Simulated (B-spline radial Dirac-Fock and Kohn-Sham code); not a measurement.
**Ra⁷⁹⁺: scattering cross sections and density moments**

System: the Ra⁷⁹⁺ ion, configuration 1s2 2s2 2p5.

These are calculated numbers from a radial B-spline solver; the model is Dirac-Fock orbitals of the configuration average with a finite nucleus.

| Property | Result |
| --- | --- |
| Sum of ⟨r⟩ | 0.4194 bohr |
| Sum of ⟨r²⟩ | 0.02722 bohr² |
| Sum of ⟨1/r⟩ | 406.79 per bohr |
| Langevin diamagnetic susceptibility | -0.0216 × 10⁻⁶ cm³/mol |
| Lamb shielding (α²/3)Σ⟨1/r⟩ | 7221 ppm |

Coherent scattering is the Thomson cross section weighted by f₀², without anomalous dispersion; incoherent scattering is Klein-Nishina weighted by S. The Lamb formula is the non-relativistic shielding expression. Electron correlation is left out. A dash stands where the photon energy is too low for the impulse approximation behind that column.

```
hν (keV)  coherent (b)  incoherent (b)  incoherent per electron (b)
       1         53.88               –                            –
       5         53.69               –                            –
  8.0478         53.38               –                            –
      20         50.91               –                            –
      30         47.56               –                            –
      50         39.09               –                            –
     100         20.92               –                            –
     200         7.976           2.357                        0.262
```
